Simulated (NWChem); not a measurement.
```tsv
	SMILES	formula	geometry optimised at
A	N1[Si]([SiH2]C=1)(F)F	CH3F2NSi2	B3LYP/6-31G* (spherical d)
B	[F][Al]([I])[I]	AlI2F	PBE-D3(BJ)/def2-SVP
C	O[Si@H](F)Cl	SiH2OClF	PBE0/def2-SVP
D	Cl[Si@H]1OC[SiH2]1	CH5ClOSi2	B3LYP/6-31G* (spherical d)
```

Task: Rank by dipole moment, lowest first, as NWChem gives it at B97-D/def2-SVP; def2 core potentials past Kr. Flexible species stand in one conformer each, which need not be the lowest.

Result: B (0.86 D), C (1.20 D), D (2.30 D), A (2.88 D)
